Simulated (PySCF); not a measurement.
# Computed properties of HfOBr₂, SMILES [O]=[Hf]([Br])[Br], multiplicity 1

HfOBr2, SMILES [O]=[Hf]([Br])[Br], multiplicity 1. Geometry optimised at B3LYP-D3(BJ)/def2-SVP. The multiplicity is an assumed one; other spin states were not compared. The def2 effective core potentials stand for the cores of Hf; spin–orbit coupling is left out. The values are those of a single conformer. All values are computed for the isolated molecule unless a solvent is named; none is compared with measurement here.

**Structure.** The optimised structure has Cs symmetry. All 6 harmonic modes at B3LYP-D3(BJ)/def2-SVP (PySCF) are real, so it is a minimum. With heavy atoms numbered as in [Hf:1](=[O:2])([Br:3])[Br:4], the shortest bond between them is Hf1–O2 at 1.754 Å and the longest Hf1–Br4 at 2.532 Å.

**Vibrations.** The strongest infrared lines (harmonic, unscaled, degenerate partners summed) lie at 941 cm⁻¹ (156 km/mol, O 92 %, Hf 8 %), 273 cm⁻¹ (60 km/mol, Br 47 %, Hf 44 %, O 9 %), 99 cm⁻¹ (22 km/mol, O 60 %, Br 20 %, Hf 20 %). The softest mode is at 47 cm⁻¹ and the zero-point energy is 2.5 kcal/mol.

**Electronic structure.** HF/def2-TZVPD (PySCF) places the frontier levels at -11.51 and -1.16 eV, a gap of 10.35 eV, and gives a dipole moment of 4.99 D and a mean polarisability of 76.0 bohr³. PBE/def2-TZVPD (PySCF) at the same geometry gives -7.19 and -4.32 eV, so its gap is 7.48 eV narrower. An orbital gap is neither the optical nor the fundamental gap.

**Excitations.** TDA-ωB97X/def2-SVPD (PySCF) has S1 at 4.15 eV (299 nm, f = 0.000, dark); the most intense of the 10 singlets computed lies at 5.20 eV (f = 0.04). T1 (TDA) is at 4.11 eV, 0.04 eV under S1. TDA-PBE/def2-SVPD (PySCF) puts S1 at 2.88 eV. So TDA-PBE places S1 in the visible range (under 3.1 eV), while TDA-ωB97X has no vertical singlet excitation there.
